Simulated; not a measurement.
Gas-phase reaction in SMILES: [CH3][Sn]([OH])([OH])[OH] → [CH3][Sn]([OH])[OH] + [OH] (HO) (the O-Sn bond at the site shown breaks; other sites are not compared here)
Each molecule is optimised on its own at B3LYP-D3(BJ)/def2-TZVP, one conformer each, not searched for the lowest.
Geometry of the first species:
```
Sn
O 1 1.9747
H 2 0.9637 1 111.86
O 1 1.9747 2 106.33 3 -106.49
H 4 0.9637 1 111.86 2 6.53
O 1 1.9747 2 106.33 3 6.53
H 6 0.9637 1 111.86 2 -106.49
C 1 2.1276 2 112.46 3 130.02
H 8 1.0875 1 108.78 2 -85.23
H 8 1.0875 9 110.15 1 -119.15
H 8 1.0875 9 110.15 10 -121.70
```

Quantity: bond dissociation energy (electronic energy difference), in eV. Valence correlation only, unless marked. Open shells are spin-unrestricted. No spin-orbit coupling. The frozen core is the preceding noble-gas configuration, with the filled d and f shells of earlier blocks. Past Kr the def2 sets carry scalar-relativistic core potentials. Basis-set limits of correlation are two-point, X^-3; Hartree-Fock from the larger set. [CCSD(T)-MP2]/basis is that difference in the basis named.

```
level                         program  bond dissociation energy (eV)
---------------------  --------------  -----------------------------
SVWN5/def2-TZVPD              unnamed                           4.73
PBE0/def2-QZVPP               unnamed                           3.95
r2SCANh-D4/def2-TZVPD  unnamed + dftd4                           3.86
r2SCANh/def2-TZVPD            unnamed                           3.84
CAM-B3LYP/def2-TZVPD          unnamed                           3.97
B2PLYP/def2-TZVPD             unnamed                           4.03
```

### Question
Predict the RI-MP2/CBS(def2-TZVPP,def2-QZVPP)+[CCSD(T)-MP2]/def2-TZVPP result.

### Answer
4.36 eV
